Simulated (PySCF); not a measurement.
tert-butylbenzene, C10H14.
Atom-mapped SMILES: `[CH3:1][C:2]([CH3:3])([CH3:4])[c:5]1[cH:6][cH:7][cH:8][cH:9][cH:10]1` (hydrogens: H11, H12, H13 on C1; H14, H15, H16 on C3; H17, H18, H19 on C4; H20 on C6; H21 on C7; H22 on C8; H23 on C9; H24 on C10)

Torsions of this conformer, `[CH3:1][C:2]([CH3:3])([CH3:4])[c:5]1[cH:6][cH:7][cH:8][cH:9][cH:10]1`: C1–C2–C5–C6 -120°.

The closed-shell ground state was solved at several levels (PySCF, density fitting, gas phase, non-relativistic). Geometry: PBE0-D3(BJ)/def2-SVP; no solvent, vibrations or thermal averaging.

```csv
level,basis functions,total energy (Eh),HOMO (eV),LUMO (eV),gap (eV),dipole (D)
wB97X-D/pcSseg-1,240,-389.3165,-8.73,1.58,10.31,0.44
PBE0/pcSseg-1,240,-388.9760,-6.98,-0.15,6.83,0.43
```

Question: Estimate the row for CAM-B3LYP/def2-SVPD, a basis of 312 functions; the other rows only guide the guess.

Answer: Total energy -389.0045 Eh, HOMO -8.17 eV, LUMO 0.88 eV, gap 9.05 eV, dipole 0.40 D.

Question: Over all these levels, which gives the widest orbital gap and which the narrowest?

Answer: wB97X-D/pcSseg-1 (range-separated hybrid) has the widest, 10.31 eV, and PBE0/pcSseg-1 (global hybrid, 25 % exact exchange) the narrowest, 6.83 eV. The two share the basis. From the narrowest to the widest the HOMO moves by -1.75 eV and the LUMO by +1.73 eV.

Question: How far do the dipole and the HOMO energy spread over the levels?

Answer: The dipole runs from 0.40 to 0.44 D (mean 0.42 D) and the HOMO from -8.73 to -6.98 eV.

Note: wB97X-D ran without an empirical dispersion term, which enters the total energy and its gradient alone.

Wall time of the runs with 24 atoms in the input: PBE0/pcSseg-1 NMR shielding, 52 s; wB97X-D/pcSseg-1 NMR shielding, 63 s; TDDFT CAM-B3LYP/def2-SVPD, 6.3 min. They ran on one thread (processor not recorded). The times give a sense of scale, and aren't a controlled comparison.
